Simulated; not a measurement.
Q: The mean radii <r> (bohr) of the occupied orbitals of an atom or ion are listed with their occupations. All-electron calculation, scalar-relativistic Kohn-Sham, r2SCAN, spin-polarised, spherical densities, finite nucleus; meta-GGA in the generalised Kohn-Sham scheme; Fermi nuclear charge, rms radius of each element as measured or else 0.836 A^(1/3) + 0.57 fm. Program: a radial shooting solver on a logarithmic mesh with Libxc functionals.

orbital  occ.      <r>
1s up       1  0.01160
1s down     1  0.01160
2s up       1  0.04794
2s down     1  0.04796
2p up       3  0.04586
2p down     2  0.04590

Name the element and its charge. Open shells, if any, are filled with parallel spins first.

A: Z = 102, nobelium, charge +93: No93+ in [He] 2s2 2p5. The 1s radius gives Z: for a bare nucleus <r> = (2 gamma + 1)/(2Z) with gamma = sqrt(1 - (Z/c)^2), 0.01145 bohr for Z = 102, and screening makes it slightly larger (0.01160 here). The occupations add up to 9, and the charge is Z minus that.

Run time: the calculation behind this took 0.1 s on one thread (processor not recorded).
